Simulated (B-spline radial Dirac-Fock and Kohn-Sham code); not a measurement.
Form factor and incoherent scattering function of No¹⁰⁰⁺

System: No¹⁰⁰⁺, 1s2.

Input of the calculation (task.json; shells as n, l, electrons):

```json
{"items": [{
  "Z": 102,
  "q": 100,
  "cfg": [[1, 0, 2]],
  "A": 259,
  "rrms": 5.8989,
  "do": ["scatter"],
  "s": [0.0, 0.05, 0.1, 0.15, 0.2, 0.25, 0.3, 0.35, 0.4, 0.45, 0.5, 0.6, 0.7, 0.8, 0.9, 1.0, 1.1, 1.2, 1.4, 1.6, 1.8, 2.0, 2.5, 3.0, 3.5, 4.0, 5.0, 6.0],
  "pz": [0, 0.1, 0.14, 0.18, 0.25, 0.34, 0.46, 0.62, 0.84, 1.1, 1.5, 2.1, 2.8, 3.8, 5.2, 7.1, 9.6, 13.0, 18.0, 24.0, 32.0],
  "hv_scatter": [1000, 5000, 8047.8, 17479.3, 20000, 30000, 50000, 200000]
}]}
```

Run with: `python xray_run.py task.json out`

The computed values come from a B-spline atomic structure program: relativistic Hartree-Fock (Dirac-Fock) wave functions, averaged over the configuration. f₀ is the Fourier transform of the spherical electron density, S the Waller-Hartree incoherent function, and s = sin θ/λ. The electron scattering factor follows from the Mott-Bethe formula f_e = 0.023934 Å⁻¹·(Z − f₀)/s².

```tsv
s (Å⁻¹)	f₀	S	f_e (Å)
0	2.000	0.000	–
0.05	2.000	0.000	957.360
0.1	2.000	0.000	239.340
0.15	2.000	0.000	106.373
0.2	2.000	0.000	59.835
0.25	2.000	0.000	38.294
0.3	2.000	0.001	26.593
0.35	2.000	0.001	19.538
0.4	2.000	0.001	14.959
0.45	1.999	0.001	11.819
0.5	1.999	0.001	9.574
0.6	1.999	0.002	6.648
0.7	1.999	0.003	4.885
0.8	1.998	0.004	3.740
0.9	1.998	0.005	2.955
1	1.997	0.006	2.393
1.1	1.997	0.007	1.978
1.2	1.996	0.008	1.662
1.4	1.995	0.011	1.221
1.6	1.993	0.014	0.935
1.8	1.991	0.018	0.739
2	1.989	0.022	0.598
2.5	1.983	0.035	0.383
3	1.975	0.050	0.266
3.5	1.966	0.067	0.195
4	1.956	0.087	0.150
5	1.932	0.134	0.096
6	1.903	0.189	0.067
```

f₀ starts at the number of electrons, 2. The sum of ⟨r²⟩ over the electrons is 0.0003812 bohr². For an ion f_e diverges as s goes to zero, because of the net charge.
